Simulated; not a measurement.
Born–Oppenheimer molecular dynamics of C₂H₄FNSi (9 atoms, charge 0, multiplicity 1). It goes on from the last frame of an earlier run, with new velocities.

The calculation used UKS r2SCAN/6-31G.

```yaml
ensemble: NVT, Nosé–Hoover chain
time_step: 1 fs
steps_asked: 111
set_temperature: 1500 K
thermostat: time constant 300 fs, chain length 5
seed: 318751
```

First frame:

```xyz
9
Properties=species:S:1:pos:R:3
C -1.386 -0.344 -0.277
Si 0.206 0.124 0.594
N 2.075 -0.566 0.210
C 1.771 0.580 -0.289
F 2.365 1.593 -1.010
H -1.310 -0.071 -1.337
H -2.138 0.219 0.244
H -1.568 -1.423 -0.258
H -0.060 0.269 2.106
```

(1) What does the run give?

(2) What happens to the structure?

(3) How do temperature and energy run in time?

Answers

(1) The run went to its last step.

| Item | Value |
| --- | --- |
| steps done | 111 |
| time covered | 111 fs |
| mean temperature over the second half | 982 K |
| spread of the potential energy over the second half | 18.0 meV per atom |
| mean potential energy of the second half above the start | 57.0 meV per atom |

The conserved energy stayed within 3.5 meV per atom of its start (net change 1.8 meV per atom), so the integration is sound. The mean temperature of the second half is 35 % below the set value. A run of 0.11 ps of so small a system gives no equilibrium averages. Limits of this set-up: no polarisation functions.

(2) The same pairs are bonded in the first frame and the last. Pairs count as bonded within 1.25 times the sum of covalent radii (0.12 Å more for H–H). Another seed would give other details.

(3) 
```tsv
time (fs)	T (K)	potential energy less start (eV)	conserved less start (meV/atom)
0.0	1500	0.000	0.00
9.0	858	0.602	2.36
18.0	849	0.618	3.10
27.0	807	0.650	2.22
36.0	1001	0.472	1.81
45.0	1116	0.375	2.33
54.0	924	0.544	1.59
63.0	1036	0.457	2.63
72.0	818	0.658	2.55
81.0	837	0.643	2.29
90.0	1382	0.145	1.20
99.0	914	0.584	2.25
108.0	959	0.547	2.08
```

Time of the run: 23 min on 1 CPU thread of a shared host.
